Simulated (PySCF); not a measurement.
**How methods differ on the ionisation energy of At²⁺**

At²⁺ [Xe] 4f14 5d10 6s2 6p3 (4S) → At³⁺ [Xe] 4f14 5d10 6s2 6p2 (3P), as a difference of total energies. All numbers are calculated (PySCF 2.14, scalar relativity through the core potential, in aug-cc-pwCVTZ-PP with ECP60MDF). Correlated levels: valence: 5s2 5p6 5d10 frozen. The calculations carry no spin-orbit coupling.

```
           method  ionisation energy (eV)
              UHF                  28.219
    MP2 (valence)                  28.600
SCS-MP2 (valence)                  28.487
   CCSD (valence)                  28.609
CCSD(T) (valence)                  28.628
```

**Question.** How much does correlation contribute at CCSD(T) (valence)?

**Answer.** 28.628 − (28.219) = 0.409 eV, measured against UHF.

Spin-orbit coupling is strong in these open shells (close to jj coupling). The scalar numbers leave it out and a first-order estimate fails, so it can dominate the gap to the real levels.

Errors of the correlated levels include the incompleteness of this basis and the frozen core.

For comparison: 26.58 ± 0.05 eV (semi-empirical (NIST evaluation); NIST Atomic Spectra Database, ionization energies).
